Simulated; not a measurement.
Reactions of `C[SiH2]P`.

Gas-phase electronic energies from the program, PBE0-D4/def2-TZVP geometries. CCSD(T)/CBS is the MP2 limit (def2-TZVPP, def2-QZVPP) plus CCSD(T) − MP2 in def2-TZVPP, frozen cores. This one scheme is used for every species. For Ge outer-core shells are correlated without core-valence functions, which leaves a few kJ/mol of doubt a bond. Scalar relativity is left out up to krypton. Each species was taken in one conformer, which may not be the lowest.

Problem. Order these by ΔE at CCSD(T)/CBS, lowest first. (An estimate is asked.)
A. `C[SiH2]P` + `[AlH2][B]([SiH3])O[SiH3]` → `C[SiH2][B]([AlH2])[SiH3]` + `[SiH3]OP`
B. `C[SiH2]P` + `C[SiH](F)S` → `C[SiH2][SiH](C)F` + `PS`
C. `C[SiH2]P` + `[F][GeH3]` → `C[SiH2][GeH2][F]` + PH₃
D. `C[SiH2]P` + CH₃OH → `CCO` + `[SiH3]P`
E. `C[SiH2]P` + `O[B](F)[AlH][F]` → `C[SiH](O)P` + `F[BH][AlH][F]`
F. `C[SiH2]P` + HCl → `C[SiH2]Cl` + PH₃

Solution. F (-80.6 kJ/mol), C (+5.8 kJ/mol), D (+30.3 kJ/mol), E (+68.5 kJ/mol), B (+96.4 kJ/mol), A (+150.5 kJ/mol).

Largest T1 diagnostic: 0.014, for `[AlH2][B]([SiH3])O[SiH3]`.

Wall-clock times of runs on species here: PBE0-D4/def2-TZVP vibrational analysis (16 runs), 1.5 s to 2.4 min each. They ran on 2 to 4 threads of various AMD EPYC, Arm Neoverse and Intel Xeon processors (where recorded). Some shared hosts; development build.
